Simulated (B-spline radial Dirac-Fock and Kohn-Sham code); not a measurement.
**Widths and yields of inner-shell holes in Es**

System: the Es atom in the configuration [Rn] 5f11 7s2.

The run's input, task.json:

```json
{"items": [{
  "Z": 99,
  "q": 0,
  "cfg": [[1, 0, 2], [2, 0, 2], [2, 1, 6], [3, 0, 2], [3, 1, 6], [3, 2, 10], [4, 0, 2], [4, 1, 6], [4, 2, 10], [4, 3, 14], [5, 0, 2], [5, 1, 6], [5, 2, 10], [5, 3, 11], [6, 0, 2], [6, 1, 6], [7, 0, 2]],
  "A": 252,
  "rrms": 5.8505,
  "do": ["binding", "quiet", "decay"],
  "holes": ["K", "L1", "L2", "L3", "M1", "M2", "M3", "M4", "M5", "N1", "N2", "N3", "N4", "N5", "N6", "N7"]
}]}
```

Command: `python xray_run.py task.json out`

Calculated with a radial atomic solver, using a relativistic independent-particle model: LDA orbitals of the hole state, radiative multipoles to third order, Auger rates from the Coulomb interaction with a continuum orbital, Dirac-Fock energies.

Partial widths are in eV. Coster-Kronig decay leaves a hole in the same principal shell; its rates are the weakest part of the model, often 1.5 to 2.5 times too large and more for N holes. Holes without an open Auger channel, or with an unreliable SCF state, are not listed.

```
      hole  radiative  Auger  Coster-Kronig  total  fluorescence yield  lifetime (fs)
    K (1s)        122   2.36              0    124               0.981        0.00531
   L1 (2s)       3.59   2.35           11.4   17.3               0.207         0.0380
L2 (2p1/2)       6.11   3.15           2.70   12.0               0.511         0.0550
L3 (2p3/2)       5.04   4.98              0   10.0               0.503         0.0657
   M1 (3s)      0.183   1.83           18.4   20.4             0.00899         0.0323
M2 (3p1/2)      0.193   1.92           14.5   16.6              0.0116         0.0396
M3 (3p3/2)      0.218   2.86           8.88   12.0              0.0182         0.0551
M4 (3d3/2)      0.299   3.96          0.437   4.70              0.0636          0.140
M5 (3d5/2)      0.273   4.27              0   4.55              0.0601          0.145
   N1 (4s)     0.0123  0.585           15.2   15.8            0.000778         0.0417
N2 (4p1/2)     0.0148  0.624           11.8   12.4             0.00119         0.0531
N3 (4p3/2)     0.0100  0.718           8.94   9.67             0.00104         0.0681
N4 (4d3/2)    0.00696  0.859           6.13   6.99            0.000995         0.0941
N5 (4d5/2)    0.00537  0.982           5.74   6.73            0.000797         0.0978
```
